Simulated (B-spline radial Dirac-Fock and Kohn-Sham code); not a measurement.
# Core and valence levels of Pt⁶⁺

System: Pt⁶⁺, configuration [Xe] 4f14 5d4, inside a Watson sphere of charge -6 and radius 1.8 Å (a model of the Madelung potential; inside it an electron's potential energy is raised by 48.0 eV); nuclear rms radius 5.427 fm (A = 195).

Input file task.json (cfg lists n, l and occupation; rrms is the nuclear radius in fm):

```json
{"items": [{
  "Z": 78,
  "q": 6,
  "cfg": [[1, 0, 2], [2, 0, 2], [2, 1, 6], [3, 0, 2], [3, 1, 6], [3, 2, 10], [4, 0, 2], [4, 1, 6], [4, 2, 10], [4, 3, 14], [5, 0, 2], [5, 1, 6], [5, 2, 4]],
  "A": 195,
  "rrms": 5.427,
  "watson": [-6, 1.8],
  "do": ["binding"]
}]}
```

Launch: `python xray_run.py task.json out`

The computed values come from an atomic code on a B-spline grid: Dirac-Fock energy differences between relaxed states, corrected for Breit and QED terms. The model has no electron correlation. Energies are counted from the vacuum level.

All terms are in eV, carry their sign (relaxation lowers the binding energy) and add up to the binding energy; ⟨r⟩ is the mean radius of the orbital in the initial state.

```
subshell  −ε (Koopmans)  relaxation    Breit      QED  binding energy  ⟨r⟩ (bohr)
       K        78949.3      -88.78  -273.08  -143.78         78443.7       0.017
      L1        14046.0      -52.13   -31.19   -21.57         13941.1       0.072
      L2        13435.7      -56.88   -51.61    -0.30         13326.9       0.059
      L3        11703.7      -53.27   -30.55    -2.27         11617.6       0.068
      M1         3396.2      -28.23    -5.73    -5.02          3357.3       0.186
      M2         3123.9      -29.37    -9.82    -0.20          3084.5       0.177
      M3         2737.7      -27.42    -5.36    -0.58          2704.4       0.192
      M4         2290.3      -30.38    -4.26     0.38          2256.0       0.168
      M5         2207.8      -29.69    -2.71     0.16          2175.6       0.172
      N1          796.6      -10.45    -1.18    -1.23           783.7       0.415
      N2          680.1      -10.36    -2.07    -0.03           667.6       0.418
      N3          587.0       -9.19    -0.97    -0.12           576.7       0.450
      N4          395.9       -9.04    -0.58     0.10           386.4       0.461
      N5          378.3       -8.66    -0.25     0.05           369.5       0.472
      N6          132.6       -8.19     0.11     0.07           124.6       0.506
      N7          129.0       -7.99     0.24     0.05           121.3       0.513
      O1          156.7       -1.72    -0.20    -0.24           154.6       0.948
      O2          115.6       -1.53    -0.32     0.00           113.7       1.014
      O3          98.91       -1.24    -0.13    -0.01           97.52       1.092
    O4,5          42.87       -0.70    -0.01     0.01           42.17       1.353
```

For the deepest level, K (1s), the Breit terms make up -0.348 % of the binding energy, QED -0.183 % and orbital relaxation -0.113 %.

Spin-orbit splittings: 2p 1709.4 eV, 3p 380.1 eV, 3d 80.40 eV, 4p 90.87 eV, 4d 16.88 eV, 4f 3.31 eV, 5p 16.18 eV.
